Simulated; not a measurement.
Reactions of `C[S][GeH2][SiH3]`.

Computed with an electronic-structure code on PBE0-D4/def2-TZVP structures; ΔE is electronic, products minus reactants. CCSD(T)/CBS is the MP2 limit (def2-TZVPP, def2-QZVPP) plus CCSD(T) − MP2 in def2-TZVPP, frozen cores. This one scheme is used for every species. Functionals use def2-TZVPP. For Br, Ga, Ge outer-core shells are correlated without core-valence functions, which leaves a few kJ/mol of doubt a bond. Scalar relativity is left out up to krypton. Each species was taken in one conformer, which may not be the lowest.

```tsv
reaction	CCSD(T)/CBS(def2) (eV)
`C[S][GeH2][SiH3]` + `O[Si]1(Cl)CO1` → `[SiH3]O[Si]1(Cl)CO1` + `C[S][GeH3]`	?
`C[S][GeH2][SiH3]` + `CB(N)O` → `CNB(C)O` + `[SiH3][GeH2][SH]`	0.31
`C[S][GeH2][SiH3]` + `C=C(O)O` → `C=C(O)OC` + `[SiH3][GeH2][SH]`	0.30
`C[S][GeH2][SiH3]` + `CBNC` → `CNB(C)[SiH3]` + `C[S][GeH3]`	0.41
`C[S][GeH2][SiH3]` + `ClCBr` → `[SiH3]C(Cl)Br` + `C[S][GeH3]`	?
`C[S][GeH2][SiH3]` + `NC(=O)S` → `O=C(S)N[SiH3]` + `C[S][GeH3]`	-0.35
`C[S][GeH2][SiH3]` + `FCS` → `FCS[SiH3]` + `C[S][GeH3]`	?
`C[S][GeH2][SiH3]` + `[OH][Ga]([OH])[Br]` → `[OH][Ga]([Br])[O][SiH3]` + `C[S][GeH3]`	-0.81
`C[S][GeH2][SiH3]` + `B[Si](C)(F)Cl` → `B[Si](C)(F)[SiH3]` + `C[S][GeH2][Cl]`	0.59
`C[S][GeH2][SiH3]` + H₂ → `[SiH3][GeH3]` + CH₃SH	0.28
```

(1) Fill in the missing values. (An estimate is asked.)

Largest T1 diagnostic: 0.015, for `NC(=O)S`.

Results:

(1) The program gave: `C[S][GeH2][SiH3]` + `O[Si]1(Cl)CO1` → `[SiH3]O[Si]1(Cl)CO1` + `C[S][GeH3]`: -0.85 eV; `C[S][GeH2][SiH3]` + `ClCBr` → `[SiH3]C(Cl)Br` + `C[S][GeH3]`: +0.26 eV; `C[S][GeH2][SiH3]` + `FCS` → `FCS[SiH3]` + `C[S][GeH3]`: -0.33 eV.

Wall times of runs on species here (2 to 15 atoms): PBE0-D4/def2-TZVPP single point (25 runs), 0.05 to 8.5 s each on 2 to 4 threads; CCSD(T)/def2-TZVPP single point (25 runs), 0.1 s to 17 min each on 2 to 4 threads, plus one NVIDIA H100 GPU for 2 of the runs. They ran on various AMD EPYC, Arm Neoverse and Intel Xeon processors (where recorded). Some hosts and some GPUs were shared with other jobs. The program was a development build.
